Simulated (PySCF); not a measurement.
Here is a job for PySCF.
```python
from pyscf import gto, scf, dft, solvent

mol = gto.Mole()
mol.atom = '''
    Ge   -0.000000   -0.000000   -0.049411
    H     0.000000    0.000000    1.581143
'''
mol.basis = '6-31g*'
mol.charge = 1
mol.spin = 0
mol.verbose = 4
mol.build()

mf = dft.RKS(mol)
mf.xc = 'pbe'
mf = mf.PCM()
mf.with_solvent.method = 'IEF-PCM'
mf.with_solvent.eps = 32.613
mf.kernel()
```

### Question
What does this run give for the Mulliken (on the basis functions themselves) charges in atom order, HOMO-LUMO gap, HOMO energy, nuclear repulsion energy?

### Answer

The Mulliken (on the basis functions themselves) charges in atom order comes out as Ge1 0.91, H2 0.09 and the HOMO-LUMO gap is 2.80 eV. The HOMO energy is -8.59 eV and the nuclear repulsion energy is 10.3852 Eh.
